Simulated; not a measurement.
Reactions of CH3ClO2SW (`C[O][W](=[O])(=[S])[Cl]`).

Isolated molecules relaxed with PBE0-D4/def2-TZVP; ΔE leaves out vibrations. CBS: MP2 limit from def2 TZ/QZ plus the TZ coupled-cluster correction, frozen cores. This one scheme is used for every species. Functionals use def2-TZVPP. Triplets are unrestricted, without spin–orbit coupling. Elements past krypton have def2 core potentials. For W outer-core shells are correlated without core-valence functions, which leaves a few kJ/mol of doubt a bond. One conformer a species, not always the lowest.

| reaction | CCSD/CBS(def2) (kJ/mol) | B2PLYP (kJ/mol) | MP2/CBS(def2) (kJ/mol) |
| --- | --- | --- | --- |
| `C[O][W](=[O])(=[S])[Cl]` + H₂O → `[O]=[W]([OH])(=[S])[Cl]` + CH₃OH | 19 | 18 | 25 |
| `C[O][W](=[O])(=[S])[Cl]` + `O[SiH](Cl)Cl` → `CO[SiH](Cl)Cl` + `[O]=[W]([OH])(=[S])[Cl]` | 11 | 14 | 15 |
| `C[O][W](=[O])(=[S])[Cl]` + H–F → `C[O][W](=[O])([F])=[S]` + HCl | 9 | 5 | 33 |
| `C[O][W](=[O])(=[S])[Cl]` + CH₄ → `[CH3][W](=[O])(=[S])[Cl]` + CH₃OH | 121 | 136 | 128 |
| `C[O][W](=[O])(=[S])[Cl]` + NH₃ → `[NH2][W](=[O])(=[S])[Cl]` + CH₃OH | 31 | 38 | 35 |
| `C[O][W](=[O])(=[S])[Cl]` + H₂O → `C[O][W](=[O])([OH])=[S]` + HCl | 31 | 32 | 52 |
| `C[O][W](=[O])(=[S])[Cl]` + NH₃ → `C[O][W]([NH2])(=[O])=[S]` + HCl | 51 | 60 | 70 |
| `C[O][W](=[O])(=[S])[Cl]` → `[CH2]` (triplet) + `[O]=[W]([OH])(=[S])[Cl]` | 384 | 392 | 407 |
| `C[O][W](=[O])(=[S])[Cl]` + H–F → `[O]=[W]([F])(=[S])[Cl]` + CH₃OH | 8 | 1 | 17 |
| `C[O][W](=[O])(=[S])[Cl]` + HCl → `[O]=[W](=[S])([Cl])[Cl]` + CH₃OH | -3 | -5 | -19 |

**Question.** Give the CCSD(T)/CBS values in the same order. (Estimate.)

**Answer.** The program gave: 21, 12, 13, 124, 33, 35, 55, 396, 10, -4 kJ/mol.

Largest T1 diagnostic: 0.023, for `[CH3][W](=[O])(=[S])[Cl]`.

Wall times of runs on species here (2 to 11 atoms): PBE0-D4/def2-TZVPP single point (18 runs), 0.15 to 12 s each on 2 to 4 threads, plus one NVIDIA H100 GPU for one of the runs; CCSD(T)/def2-TZVPP single point (18 runs), 0.25 s to 14 min each on 2 to 4 threads, plus one NVIDIA H100 GPU for 2 of the runs. They ran on various AMD EPYC, Arm Neoverse and Intel Xeon processors (where recorded). Some hosts and some GPUs were shared, and the program was a development build.
